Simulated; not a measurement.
Reactions of ClH3SiZn, SMILES `[SiH3][Zn][Cl]`.

Gas-phase electronic energies from the program, PBE0-D4/def2-TZVP geometries. CBS: MP2 limit from def2 TZ/QZ plus the TZ coupled-cluster correction, frozen cores. This one scheme is used for every species, atoms too. Functionals use def2-TZVPP. Open shells (•) are unrestricted, without spin–orbit coupling. Spin–orbit coupling would lower the free atoms: a little for Cl, Si. Bonds to Zn are less sure, by a few kJ/mol each and by 10 to 20 or more in all where they break to atoms, as the def2 sets lack core-valence functions. Scalar relativity is left out up to krypton. One conformer a species, not always the lowest.

| reaction | r2SCAN-D4 (kJ/mol) | B2PLYP (kJ/mol) | PBE-D4 (kJ/mol) | HF/CBS(def2) (kJ/mol) | CCSD(T)/CBS(def2) (kJ/mol) |
| --- | --- | --- | --- | --- | --- |
| `[SiH3][Zn][Cl]` + BH₃ → `[BH2][Zn][SiH3]` + HCl | 175 | 178 | 160 | 209 | 178 |
| `[SiH3][Zn][Cl]` + `O[SiH3]` → `O[SiH2][Zn][SiH3]` + HCl | 145 | 151 | 126 | 182 | 151 |
| `[SiH3][Zn][Cl]` + HCl → `[Cl][Zn][Cl]` + SiH₄ | -83 | -89 | -68 | -126 | -93 |
| `[SiH3][Zn][Cl]` → Cl• + 3 H• + Si• + Zn (atom) | 1491 | 1439 | 1453 | 1141 | 1477 |
| `[SiH3][Zn][Cl]` → `[SiH3]`• + `[Cl][Zn]`• | 286 | 285 | 294 | 187 | 305 |
| `[SiH3][Zn][Cl]` + H₂O → `[OH][Zn][SiH3]` + HCl | 97 | 95 | 93 | 120 | 101 |
| `[SiH3][Zn][Cl]` + CH₃NH₂ → `N[CH2][Zn][SiH3]` + HCl | 194 | 197 | 178 | 240 | 198 |
| `[SiH3][Zn][Cl]` + `CNC` → `C[N](C)[Zn][Cl]` + SiH₄ | 40 | 34 | 47 | 36 | 34 |
| `[SiH3][Zn][Cl]` + `CN(C)[CH2][AlH2]` → `C[N](C)[Zn][Cl]` + `[AlH2][CH2][SiH3]` | -47 | -52 | -34 | -55 | -51 |
| `[SiH3][Zn][Cl]` + `CCO` → `CC[O][Zn][Cl]` + SiH₄ | 16 | 8 | 27 | -4 | 8 |

Largest T1 diagnostic: 0.017, for Zn (atom).

Wall times of runs on species here (2 to 15 atoms): PBE-D4/def2-TZVPP single point (20 runs), 0.25 to 3.4 s each on 2 to 8 threads; r2SCAN-D4/def2-TZVPP single point (20 runs), 0.45 to 7 s each on 2 to 8 threads; CCSD(T)/def2-TZVPP single point (11 runs), 0.25 s to 6.8 min each on 2 to 4 threads; PBE0-D4/def2-TZVP vibrational analysis (19 runs), 0.8 s to 5.3 min each on 2 to 8 threads. They ran on various AMD EPYC, Arm Neoverse and Intel Xeon processors (where recorded). Some hosts were shared, so the times are rough. The program was a development build.
